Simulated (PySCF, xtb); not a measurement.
Al2(mu-H)2(Cl)4 (Al₂Cl₄H₂), SMILES [Cl][AlH][Cl].[Cl][AlH][Cl] (of the two monomers; the molecule is their bridged dimer), neutral, multiplicity 1.

Harmonic wavenumbers (cm⁻¹) from GFN2-xTB in xtb at its own minimum, in rising order: 28, 49, 77, 93, 111, 123, 165, 256, 459, 510, 617, 667, 684, 755, 831, 955, 1007, 1187.

### Question
What does B3LYP-D3(BJ)/def2-SVP (PySCF 2.14.0) give at its own minimum? (Estimate from the structure and the level; the computed values follow.)

### Answer
43, 52, 102, 118, 150, 160, 166, 291, 459, 565, 626, 629, 664, 880, 1342, 1366, 1513, 1592. Paired by order, the mean absolute difference is 126 cm⁻¹ and the zero-point energies are 12.3 and 15.3 kcal/mol.
